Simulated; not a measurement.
Results of a calculation; reference values are marked as such.
Bk III, 95 electrons, occupied as [Rn] 5f9.

Code: a radial shooting solver on a logarithmic mesh with Libxc functionals. Model: scalar-relativistic Kohn-Sham, r2SCAN, spin-polarised, spherical densities, finite nucleus; open shells are filled with parallel spins first (spin-orbit coupling, left out, can overturn this in heavy ions); meta-GGA in the generalised Kohn-Sham scheme; Fermi nuclear charge, rms radius 5.82 fm (estimated from 0.836 A^(1/3) + 0.57 fm).

Energy parts (eV):
| part | energy |
|---|---|
| total | -872162.87 |
| kinetic | 1048963.01 |
| electron-nucleus | -2227951.35 |
| Hartree | 320974.68 |
| exchange-correlation | -14149.21 |

Orbitals (lengths in bohr, moments of r in powers of bohr; <r^-3> diverges for s and p1/2; r(90%) holds 90 % of the orbital's charge):
orbital  occ.  eigenvalue (eV)  <r^-3>       <r^4>      <r^2>  r(90%)
1s down     1        -132215.4       -   1.472e-07  0.0002247  0.0235
1s up       1        -132215.4       -   1.472e-07  0.0002247  0.0235
2s down     1        -25285.05       -  0.00001960   0.003331  0.0828
2s up       1        -25285.05       -  0.00001960   0.003331  0.0828
2p up       3        -20601.58   59730  0.00001889   0.003069  0.0819
2p down     3        -20601.58   59730  0.00001889   0.003069  0.0819
3s up       1        -6517.650       -   0.0006882    0.02133   0.201
3s down     1        -6516.778       -   0.0006880    0.02133   0.201
3p up       3        -5229.618   14820   0.0008570    0.02339   0.212
3p down     3        -5228.697   14830   0.0008569    0.02339   0.212
3d up       5        -4197.413    1560   0.0006683    0.01960   0.200
3d down     5        -4196.712    1561   0.0006681    0.01959   0.200
4s up       1        -1729.520       -     0.01350    0.09728   0.419
4s down     1        -1729.123       -     0.01351    0.09732   0.420
4p up       3        -1308.315    4012     0.01923     0.1150   0.459
4p down     3        -1308.074    4009     0.01924     0.1151   0.459
4d up       5        -913.4150   389.6     0.02387     0.1249   0.486
4d down     5        -913.1052   389.3     0.02384     0.1249   0.486
4f up       7        -507.3060   88.78     0.02538     0.1204   0.495
4f down     7        -506.6022   88.74     0.02530     0.1203   0.494
5s up       1        -404.3986       -      0.2322     0.4077   0.851
5s down     1        -401.9981       -      0.2295     0.4053   0.848
5p up       3        -272.0355   986.4      0.3871     0.5215   0.968
5p down     3        -268.6749   998.3      0.3826     0.5182   0.965
5d up       5        -139.2670   80.17      0.7617     0.7107    1.15
5d down     5        -135.1949   81.15      0.7595     0.7079    1.15
6s up       1         -70.8982       -       5.613      1.975    1.89
6s down     1         -67.6611       -       5.981      2.031    1.92
6p up       3         -39.3964   154.6       14.17      3.080    2.39
6p down     3         -37.3001   144.7       15.43      3.204    2.44
5f up       7         -18.9040   9.057       6.864      1.772    1.93
5f down     2         -15.1343   8.665       9.401      1.976    2.06

The highest occupied level is 5f down at -15.134 eV. Summed over all electrons, <r^2> = 54.46 bohr^2, which gives a Langevin (diamagnetic) susceptibility term of -43.1 x 10^-6 cm^3/mol. Spin moment in Bohr magnetons: 5. The density falls to 0.001 e/bohr^3 at r = 3.59 bohr. The electron density at the nucleus is 1.054e+07 e/bohr^3 (large components only). The spin density at the nucleus is -8.0 e/bohr^3 (1s 0.1, 2s -1.5, 3s -29.4, 4s 38.0, 5s -116.2, 6s 101.1).

Time and hardware: the calculation behind this took 0.45 s (wall time) on one thread (processor not recorded).
